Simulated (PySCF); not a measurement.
**Checking a proposed structure**

A compound C$_{5}$H$_{8}$NP gives the data below (simulated from a calculation) and was assigned the structure `CCc1[nH]ccp1`.

¹³C{¹H} NMR (computed): δ 161.8 (CH), 154.3 (C), 131.5 (CH), 40.3 (CH3), 18.3 (CH3).

¹H NMR (300 MHz, computed): δ 7.77 (m, 1H), 7.14 (m, 1H), 3.86 (s, 3H), 2.61 (m, 3H).

- geometry from GFN2-xTB
- NMR shieldings at PBE0/pcSseg-1/GIAO
- run in PySCF 2.14
- non-relativistic Hamiltonian, averaged over atoms made equivalent by symmetry, fast rotation or ring inversion, in vacuum, one conformer

References, each an isolated molecule treated in the same way: ¹H (31.72 ppm) and ¹³C (186.93 ppm) vs TMS.

Question: Compare with the shifts computed for the proposed structure, pairing carbons in order of shift.

Answer: Atoms are numbered as in `[CH3:1][CH2:2][c:3]1[nH:4][cH:5][cH:6][p:7]1` (H(Xn): hydrogen on atom n).

| atom | computed for proposal | given list | difference |
| --- | --- | --- | --- |
| C3 | 178.4 | 161.8 | +16.6 |
| C6 | 134.9 | 154.3 | -19.4 |
| C5 | 128.4 | 131.5 | -3.1 |
| C2 | 29.7 | 40.3 | -10.6 |
| C1 | 22.8 | 18.3 | +4.5 |

The rms difference is 12.6 ppm and the largest -19.4 ppm at C6 (aromatic CH). The carbon types in order of shift don't match either: C, CH, CH, CH2, CH3 for the proposal against CH, C, CH, CH3, CH3 in the data. The proposal doesn't fit.

Question: Which isomer fits?

Answer: `InChI=1S/C5H8NP/c1-5-3-6(2)4-7-5/h3-4H,1-2H3`.

δC 161.8, 131.5: aromatic CH next to a ring nitrogen. δC 154.3: substituted aromatic carbon. δC 18.3: methyl carbon on an aromatic ring; saturated and bonded to C and H only. δH 7.77, 7.14: hydrogen on an aromatic CH next to a ring nitrogen; ring-current deshielding.

Other isomers checked: C/C=P/CCC#N (rms 51.7 ppm).

The shifts were computed for this structure.

Splittings by ³¹P in the carbon and heteronuclear signals aren't shown, as no couplings were computed. Shifts are as computed. Against solution values, carbons near 30 ppm lie about +3 ppm off and those near 130 ppm about +5 ppm. Of 1211 compounds with measured shifts, 218 miss one by over three times the rms of a fit or turn the order of signals round; such compounds aren't used in these exercises. No couplings were computed; multiplicities are counted from neighbouring protons, with m where these are inequivalent, close in shift, in a saturated or five-membered ring or joined by F or P, and br s for small geminal =CH2 splittings.

Timing: 3 timed runs behind this (PBE0/pcSseg-1 NMR shielding; inputs of 15 atoms) needed 17 to 72 s of wall time each, on one thread of Arm Neoverse V2 (where recorded). Some hosts were shared, so the times are rough.
